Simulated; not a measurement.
At54+, 31 electrons, occupied as [Ar] 3d10 4s2 4p1. All-electron calculation, Dirac Kohn-Sham, BLYP, spin-unpolarised, spherical densities, finite nucleus; open shells fill j = l - 1/2 first; Fermi nuclear charge, rms radius 5.5391 fm. Program: a radial shooting solver on a logarithmic mesh with Libxc functionals.

Normalised radial functions P(r) = r R(r) (large component), r in bohr:

r,3s1/2,3p3/2,3d3/2
0.001535,0.6037,0.0203,0.0005
0.001952,0.6976,0.0314,0.0008
0.002461,0.7923,0.0478,0.0014
0.003129,0.8886,0.0733,0.0025
0.003977,0.9740,0.1114,0.0044
0.005056,1.0341,0.1678,0.0077
0.006377,1.0497,0.2463,0.0135
0.008106,0.9973,0.3603,0.0242
0.01031,0.8465,0.5160,0.0431
0.0131,0.5706,0.7189,0.0764
0.01652,0.1720,0.9571,0.1314
0.021,-0.3602,1.2277,0.2264
0.0267,-0.9454,1.4753,0.3804
0.03394,-1.4438,1.6147,0.6178
0.0428,-1.6522,1.5345,0.9465
0.05441,-1.3812,1.1104,1.3917
0.06917,-0.5180,0.2841,1.9050
0.08794,0.7841,-0.8417,2.3843
0.1109,2.0357,-1.9225,2.6651
0.141,2.7650,-2.6123,2.6120
0.1792,2.6054,-2.5699,2.1585
0.2278,1.7731,-1.8826,1.4421
0.2873,0.8756,-1.0264,0.7579
0.3653,0.2816,-0.3772,0.2796
0.4643,0.0548,-0.0869,0.0671
0.5903,0.0057,-0.0112,0.0093
0.7444,0.0003,-0.0008,0.0007
0.9464,0.0000,0.0000,0.0000

3s1/2: eigenvalue -7103.9 eV, 2 radial nodes at r = 0.0179, 0.0766 bohr, <r> = 0.162 bohr, 90 % of the charge inside 0.239 bohr. 3p3/2: eigenvalue -6206.2 eV, 1 radial node at r = 0.0738 bohr, <r> = 0.169 bohr, 90 % of the charge inside 0.251 bohr. 3d3/2: eigenvalue -5755.9 eV, 0 radial nodes, <r> = 0.146 bohr, 90 % of the charge inside 0.225 bohr.

Cost: the calculation behind this took 0.09 s of wall time on one thread (processor not recorded).
